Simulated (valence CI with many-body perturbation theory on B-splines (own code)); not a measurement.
# Level structure of Lr LXIII

Computed by configuration interaction combined with many-body perturbation theory (CI+MBPT): five valence electrons over a frozen Dirac-Fock core [Kr], a basis of 7 s, 7 p, 8 d, 6 f, 4 g, 1 h functions for each j, with the one-electron correlation potential Σ1 (screened to all orders), the two-electron term Σ2, the three-electron term Σ3, Breit, model QED; selected single and double excitations, second order for the rest, scaled by the run's own slope (own B-spline code, finite nucleus).

No measured spectrum was set against this ion. As an estimate, large intervals hold to a few tenths of a per cent, small ones and those within an open d or f shell to about a per cent. Excitations out of the core, of the other parity, are not computed and may begin above about 222 eV (a cautious bound); beyond it only levels of the ground parity were kept, without lifetimes.

Levels 1 to 37 of 37, with energies above the lowest level, (4d3/2^4 4d5/2) J=5/2. "Leading %" is the weight of the configuration and term that name the level; weights of strongly mixed levels are sums over their largest components and can fall short. In the jj column 3d3/2^4 stands for four electrons in 3d with j = 3/2. Lifetimes count E1, E2, E3, M1 and M2 decay at the calculated energies, and are blank where another channel may lead or the interval is too uncertain; long ones can be off by a factor of two.

```
No.  Configuration  Term     J  E (× 10³ cm⁻¹)  Leading %  Lifetime  Second component      g               Leading jj
  1            4d5    2D   5/2            0.00         28                 22 % 4d5 4P  1.221     4d3/2^4 4d5/2 (99 %)
  2            4d5    6S   5/2          759.58         29   79.8 ns       25 % 4d5 4P  1.314   4d3/2^3 4d5/2^2 (99 %)
  3            4d5    4G   7/2          815.39         29    184 ns       26 % 4d5 2F  1.169  4d3/2^3 4d5/2^2 (100 %)
  4            4d5    4D   3/2          825.05         37   90.7 ns       25 % 4d5 4P  1.107  4d3/2^3 4d5/2^2 (100 %)
  5            4d5    2H  11/2          826.43         48                 27 % 4d5 4G  1.088  4d3/2^3 4d5/2^2 (100 %)
  6            4d5    2G   9/2          852.82         38    112 μs       23 % 4d5 4F  1.126   4d3/2^3 4d5/2^2 (99 %)
  7            4d5    2D   5/2          872.94         42   6.95 μs       22 % 4d5 2F  1.118   4d3/2^3 4d5/2^2 (99 %)
  8            4d5    2F   7/2          892.05         40   4.51 μs       38 % 4d5 2G  1.053   4d3/2^3 4d5/2^2 (99 %)
  9            4d5    2S   1/2          897.98         37   31.6 μs       31 % 4d5 4P  1.690   4d3/2^3 4d5/2^2 (98 %)
 10            4d5    2D   3/2          988.72         67   1.60 μs       15 % 4d5 4F  0.811   4d3/2^3 4d5/2^2 (98 %)
 11            4d5    6S   5/2          1567.6         40   44.1 ns       25 % 4d5 4G  1.346   4d3/2^2 4d5/2^3 (98 %)
 12            4d5    4D   7/2          1614.7         52   74.5 ns       43 % 4d5 4G  1.208  4d3/2^2 4d5/2^3 (100 %)
 13            4d5    4G  11/2          1620.5         51    111 ns       48 % 4d5 2I  1.094  4d3/2^2 4d5/2^3 (100 %)
 14            4d5    4G   9/2          1628.3         66    111 ns       34 % 4d5 2G  1.141   4d3/2^2 4d5/2^3 (99 %)
 15            4d5    2I  13/2          1649.7        100    574 ns                    1.067  4d3/2^2 4d5/2^3 (100 %)
 16            4d5    4D   1/2          1650.5         79   59.3 ns       19 % 4d5 2S  0.402   4d3/2^2 4d5/2^3 (99 %)
 17            4d5    4P   3/2          1660.1         54   48.2 ns       36 % 4d5 4F  1.155   4d3/2^2 4d5/2^3 (99 %)
 18            4d5    2F   5/2          1663.6         42   82.4 ns       34 % 4d5 4D  1.018   4d3/2^2 4d5/2^3 (99 %)
 19            4d5    2H   9/2          1693.6         52   77.9 ns       47 % 4d5 4F  1.101  4d3/2^2 4d5/2^3 (100 %)
 20            4d5    2G   7/2          1704.2         61    235 ns       36 % 4d5 2F  0.982  4d3/2^2 4d5/2^3 (100 %)
 21            4d5    2D   3/2          1711.5         81    182 ns       19 % 4d5 4D  0.866   4d3/2^2 4d5/2^3 (98 %)
 22            4d5    4F   5/2          1712.1         66   69.1 ns       26 % 4d5 2D  1.052   4d3/2^2 4d5/2^3 (99 %)
 23            4d5    4P   1/2          1744.3         51    103 ns       45 % 4d5 2P  1.732   4d3/2^2 4d5/2^3 (97 %)
 24            4d5    2G   7/2          1748.3         49    149 ns       30 % 4d5 2F  1.026   4d3/2^2 4d5/2^3 (99 %)
 25            4d5    2G   9/2          1791.1         82                  9 % 4d5 2H  1.102   4d3/2^2 4d5/2^3 (99 %)
 26            4d5    2P   3/2          1860.3         74                 23 % 4d5 2D  1.177   4d3/2^2 4d5/2^3 (99 %)
 27            4d5    2D   5/2          1886.1         83                  9 % 4d5 2F  1.174   4d3/2^2 4d5/2^3 (99 %)
 28            4d5    4P   5/2          2435.1         32                 24 % 4d5 2F  1.268     4d3/2 4d5/2^4 (99 %)
 29            4d5    2F   7/2          2484.9         28                 25 % 4d5 4F  1.178    4d3/2 4d5/2^4 (100 %)
 30            4d5    2H  11/2          2496.3         52                 26 % 4d5 2I  1.075    4d3/2 4d5/2^4 (100 %)
 31            4d5    4D   3/2          2496.8         33                 26 % 4d5 2D  1.036     4d3/2 4d5/2^4 (99 %)
 32            4d5    2G   9/2          2526.1         46                 21 % 4d5 4F  1.117     4d3/2 4d5/2^4 (99 %)
 33            4d5    2D   5/2          2548.1         53                 23 % 4d5 2F  1.109     4d3/2 4d5/2^4 (99 %)
 34            4d5    2G   7/2          2564.9         46                 38 % 4d5 2F  1.028     4d3/2 4d5/2^4 (99 %)
 35            4d5    2S   1/2          2588.5         40                 36 % 4d5 2P  1.474     4d3/2 4d5/2^4 (98 %)
 36            4d5    2D   3/2          2674.8         73                 14 % 4d5 2P  0.842     4d3/2 4d5/2^4 (99 %)
 37            4d5    2D   5/2          3344.4         33                 23 % 4d5 2F  1.169           4d5/2^5 (99 %)
```

The ionisation energy to 4d4 3P_0 of the next ion comes out as 4167.2 eV (NIST: 4165 ± 15 eV (theoretical)). All 37 levels together are meant to be complete up to 1790.1 × 10³ cm⁻¹.

Time and hardware: the run behind this took 4 min of wall time on one thread of Intel Xeon at 2.3 GHz. The host was shared, so the time is rough.
